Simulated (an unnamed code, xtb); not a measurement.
One start, two levels: [SiH2F3]−, start shape: square pyramidal, H at the apex, trans F/F, F/H.

```xyz
6

Si    -0.0061     0.0226    -0.0371
H      0.4286     0.9442     0.9329
H     -0.1692     0.8434    -1.1681
F     -1.6591     0.0764     0.1507
F     -0.0272    -1.4019     0.8237
F      1.4329    -0.4846    -0.7022
```
Charge -1, spin multiplicity 1.

With GFN2-xTB as run in xtb the first stationary point (minimum) lies 8.33 kcal/mol below the start; the intended bonds are there, in a shape that is trigonal bipyramidal, trans F/F; point group C2v.

**Question.** What does PBE0-D3(BJ)/def2-TZVPD, restricted in the unnamed code give from the same start?

**Answer.** The same connectivity: the first stationary point (minimum) lies 11.8 kcal/mol below the start; the intended bonds are there, in a shape that is trigonal bipyramidal, trans F/F; point group C2v.
Bonds (Å): Si1–H2 1.504, Si1–H3 1.504, Si1–F4 1.710, Si1–F5 1.640, Si1–F6 1.710; angles (°): H2–Si1–H3 126.4, H2–Si1–F4 89.5, H2–Si1–F5 116.8, H2–Si1–F6 89.5, H3–Si1–F4 89.5, H3–Si1–F5 116.8, H3–Si1–F6 89.5, F4–Si1–F5 91.2, F4–Si1–F6 177.6, F5–Si1–F6 91.2.  Bonds are judged by distance (1.2 times the sum of covalent radii, 1.32 for bridging hydrogen, 1.5 where pieces are held stiffly; atoms across a flat four-ring of two O, N, S or halogen bridges, and doubly bridged s-block atoms, are not joined).
